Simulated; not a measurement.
Reaction (germylene formation by 1,1-elimination): `[F][GeH2][CH2][SiH3]` → `FC[SiH3]` + `[GeH2]`

Program: an electronic-structure code. Geometries: PBE0-D4/def2-TZVP. ΔE: electronic, gas phase. CCSD(T)/CBS is the MP2 limit (def2-TZVPP, def2-QZVPP) plus CCSD(T) − MP2 in def2-TZVPP, frozen cores. For Ge outer-core shells are correlated without core-valence functions, which leaves a few kJ/mol of doubt a bond. Scalar relativity is left out up to krypton. One conformer a species, not always the lowest.

```tsv
species	CCSD(T)/def2-TZVPP energy (Eh)
`[F][GeH2][CH2][SiH3]`	-2506.68095
`FC[SiH3]`	-429.80942
`[GeH2]`	-2076.73978
```

Work out ΔE.

ΔE = (-429.80942) + (-2076.73978) − (-2506.68095) = 0.13175 Eh = +82.7 kcal/mol. CCSD(T)/CBS gives +82.0 kcal/mol.

Largest T1 diagnostic among the species: 0.012.

The D4 term adds +3.5 kcal/mol with B3LYP and +1.9 kcal/mol with PBE0; it sums over pairs of atoms, weighted by their polarisabilities, and B3LYP, whose exchange is more repulsive, gets the larger term. In def2-TZVPP, CCSD(T) changes the Hartree–Fock value by +8.8 kcal/mol (the triples alone add +1.3 kcal/mol) and MP2 changes it by +15.5 kcal/mol.

B3LYP here is the variant with VWN-RPA as its local correlation; programs differ in this.

Wall times of runs on species here (3 to 11 atoms): PBE0-D4/def2-TZVPP single point (3 runs), 0.55 to 1.9 s each on 2 to 4 threads; PBE0-D4/def2-TZVP vibrational analysis (2 runs), 3 to 55 s each on 2 threads. They ran on Arm Neoverse V2 or Intel Xeon 6975P-C (where recorded). Some hosts were shared with other jobs. The program was a development build.
